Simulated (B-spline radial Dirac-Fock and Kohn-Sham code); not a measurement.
Model: Dirac-Fock ΔSCF + Breit + QED. Program: an atomic code on a B-spline grid. Free atoms and ions in their tabulated ground configurations, energies from the vacuum level.

**Question.** Order these levels by binding energy, lowest first.
A. Rf⁺ 5d3/2
B. Bi⁴⁺ 5p3/2
C. Kr 3d5/2
D. Ni²⁺ 3s
E. Pd⁷⁺ 4p1/2
F. Fl 5f7/2

**Answer.** C (92.18 eV), F (102.8 eV), B (146.4 eV), D (150.4 eV), E (179.8 eV), A (206.6 eV).

Values without a named source are computed, but for edge energies of neutral atoms, which are taken from tables.
